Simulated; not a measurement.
Q: The table gives one normalised radial function P(r) = r R(r) of Mc in [Rn] 5f14 6d10 7p3 7d2 (r in bohr). Method: scalar-relativistic Kohn-Sham, LDA (Slater exchange, Perdew-Wang correlation), spin-polarised, spherical densities, finite nucleus; open shells are filled with parallel spins first (spin-orbit coupling, left out, can overturn this in heavy ions); Fermi nuclear charge, rms radius 6.1 fm (estimated from 0.836 A^(1/3) + 0.57 fm); computed with a radial shooting solver on a logarithmic mesh with Libxc functionals.

| r | P |
|---|---|
| 0.0005166 | 0.0027 |
| 0.0007229 | 0.0045 |
| 0.00102 | 0.0076 |
| 0.001427 | 0.0125 |
| 0.001997 | 0.0205 |
| 0.002817 | 0.0337 |
| 0.003941 | 0.0538 |
| 0.005515 | 0.0841 |
| 0.007718 | 0.1267 |
| 0.01089 | 0.1815 |
| 0.01523 | 0.2346 |
| 0.02132 | 0.2581 |
| 0.03007 | 0.2012 |
| 0.04208 | 0.0255 |
| 0.05888 | -0.2243 |
| 0.0824 | -0.3444 |
| 0.1162 | -0.0843 |
| 0.1626 | 0.3798 |
| 0.2276 | 0.3597 |
| 0.321 | -0.3575 |
| 0.4492 | -0.6219 |
| 0.6286 | 0.2426 |
| 0.8797 | 1.1090 |
| 1.241 | 0.9888 |
| 1.736 | 0.4183 |
| 2.43 | 0.0867 |
| 3.427 | 0.0072 |
| 4.796 | 0.0002 |
| 6.711 | 0.0000 |
| 9.391 | 0.0000 |
| 13.25 | 0.0000 |
| 18.54 | 0.0000 |

Which n and l does it have? It may be an empty orbital.

A: n = 6, l = 1: the number of nodes gives n - l - 1 = 4, the rise at small r (about r^(l+1), flatter next to the nucleus through relativity) gives l, and the extent must fit the shell. The curve is that of 6p down; the table hardly tells the two spins apart. 6p down: eigenvalue -96.209 eV, 4 radial nodes at r = 0.0436, 0.123, 0.275, 0.585 bohr, <r> = 1.07 bohr, 90 % of the charge inside 1.52 bohr.

Cost: the run behind this took 0.49 s of wall time on one thread (processor not recorded).
